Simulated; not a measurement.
All-electron atom: Ra2.625+ in [Ar] 3d10 4s2 4p(up 3, down 2.375) 4d10 4f14 5s2 5p6 5d10 6s2 6p6 (fractional occupations, a model configuration). All-electron calculation, scalar-relativistic Kohn-Sham, r2SCAN, spin-polarised, spherical densities, finite nucleus; meta-GGA in the generalised Kohn-Sham scheme; Fermi nuclear charge, rms radius 5.7211 fm. Program: a radial shooting solver on a logarithmic mesh with Libxc functionals.

Normalised radial functions P(r) = r R(r), r in bohr:

```
   r/bohr * 6s up, o 6s down (the largest magnitude, 0.913, reaches the edge; | marks zero, & curves that meet)
 0.001035                             | &
 0.001391                             | &
 0.001871                             | &
 0.002495                             |  &
 0.003354                             |  &
  0.00451                             |  &
 0.006063                             |  &
 0.008152                             |  &
  0.01096                             | &
  0.01474                             |&
  0.01981                            &|
  0.02664                         &   |
  0.03553                        &    |
  0.04776                        &    |
  0.06422                            &|
  0.08634                             |   &
   0.1161                             |      &
   0.1561                             |  &
   0.2098                       &     |
   0.2821                   &         |
   0.3793                            &|
   0.5059                             |            &
   0.6801                             |            &
   0.9144                        &    |
    1.229     &                       |
    1.653  &                          |
    2.222            &                |
    2.988                       &     |
    4.017                            &|
    5.401                             &
```

6s up: eigenvalue -56.814 eV, 5 radial nodes at r = 0.0166, 0.0678, 0.174, 0.385, 0.851 bohr, <r> = 1.64 bohr, 90 % of the charge inside 2.33 bohr. 6s down: eigenvalue -56.750 eV, 5 radial nodes at r = 0.0166, 0.0678, 0.174, 0.385, 0.852 bohr, <r> = 1.64 bohr, 90 % of the charge inside 2.33 bohr.

Timing: the calculation behind this needed 0.21 s on one thread (processor not recorded).
